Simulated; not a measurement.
Program: an electronic-structure code. Geometries: PBE0-D4/def2-TZVP. ΔE: electronic, gas phase. CCSD(T)/CBS adds triple-zeta CCSD(T) − MP2 to the extrapolated MP2 energy (def2 sets, frozen cores). DFT in def2-TZVPP. B3LYP here is the variant with VWN-RPA as its local correlation; programs differ in this. Elements past krypton have def2 core potentials. For Br, Sn outer-core shells are correlated without core-valence functions, which leaves a few kJ/mol of doubt a bond. Scalar relativity is left out up to krypton. One conformer a species, not always the lowest.

Consider the redistribution: `C[O][Al]([SH])[Br]` + `C[O][SnH2][OH]` → `C[O][AlH][SH]` + `C[O][SnH]([OH])[Br]`.

```csv
level,ΔE (kcal/mol),difference from CCSD(T)/CBS
PBE-D4,9.3,-1.0
r2SCAN-D4,10.7,0.4
PBE0-D4,10.6,0.3
B3LYP-D4,9.8,-0.5
ωB97X-V,10.7,0.4
ωB97M-V,10.9,0.6
B2PLYP,10.6,0.3
PBE,9.5,-0.8
r2SCAN,10.8,0.5
PBE0,10.9,0.6
B3LYP,10.1,-0.2
HF/def2-TZVPP,11.7,1.4
MP2/def2-TZVPP,11.8,1.5
SCS-MP2/def2-TZVPP,11.6,1.3
CCSD/def2-TZVPP,12.2,1.9
CCSD(T)/def2-TZVPP,11.8,1.5
HF/def2-QZVPP,11.4,1.1
MP2/def2-QZVPP,10.8,0.5
SCS-MP2/def2-QZVPP,10.7,0.4
HF/CBS(def2),11.3,1.0
MP2/CBS(def2),10.3,0.0
CCSD/CBS(def2),10.7,0.4
CCSD(T)/CBS,10.3,0
```

Largest T1 diagnostic among the species: 0.014.

From PBE to PBE0 (25 % exact exchange), in def2-TZVPP and without D4, ΔE moves by +1.3 kcal/mol.

CCSD(T)/CBS has its own doubt, a few kJ/mol and more with outer-core shells, so smaller differences from it don't rank the levels.

Wall times of runs on species here (9 to 10 atoms): PBE-D4/def2-TZVPP single point (4 runs), 1.4 to 5 s each; B3LYP-D4/def2-TZVPP single point (4 runs), 2 to 12 s each; wB97M-V/def2-TZVPP single point (4 runs), 4.8 to 23 s each; PBE0-D4/def2-TZVP vibrational analysis (2 runs), 54 s to 2.3 min each. They ran on 2 to 4 threads of AMD EPYC 7R13 (where recorded). Some hosts were shared with other jobs. The program was a development build.
